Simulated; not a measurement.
Isoelectronic series with 6 electrons, all held in the configuration [He] 2s2 2p2, which need not be the ground one along the series. Method: scalar-relativistic Kohn-Sham, PBE, spin-polarised, spherical densities, finite nucleus; open shells are filled with parallel spins first (spin-orbit coupling, left out, can overturn this in heavy ions); Fermi nuclear charge, rms radius of each element as measured or else 0.836 A^(1/3) + 0.57 fm; computed with a radial shooting solver on a logarithmic mesh with Libxc functionals. Total energies (hartree) and mean radii <r> (bohr) (* marks an orbital that is empty in some or all of the ions):

ion,E (hartree),2p down*,2p up,2s down,2s up,1s down
Pr53+,-5276.8382,0.08606,0.08584,0.09899,0.09878,0.02401
Ho61+,-6939.6802,0.07455,0.07438,0.08498,0.08482,0.02067
Re69+,-8884.6941,0.06550,0.06537,0.07378,0.07366,0.01799
Pa85+,-13770.7967,0.05213,0.05205,0.05670,0.05663,0.01384
Es93+,-16823.6975,0.04702,0.04695,0.04988,0.04983,0.01217
Bh101+,-20398.6776,0.04263,0.04257,0.04382,0.04378,0.01066
Mc109+,-24634.0875,0.03882,0.03877,0.03829,0.03827,0.009276

Estimate the row of Bi77+.

Answer. E (hartree) -11146.1986; 2p down* 0.05819; 2p up 0.05808; 2s down 0.06454; 2s up 0.06445; 1s down 0.01575.

Run times: 8 timed runs behind this took 0.07 to 0.08 s of wall time each (median 0.07 s), on one thread (processor not recorded).
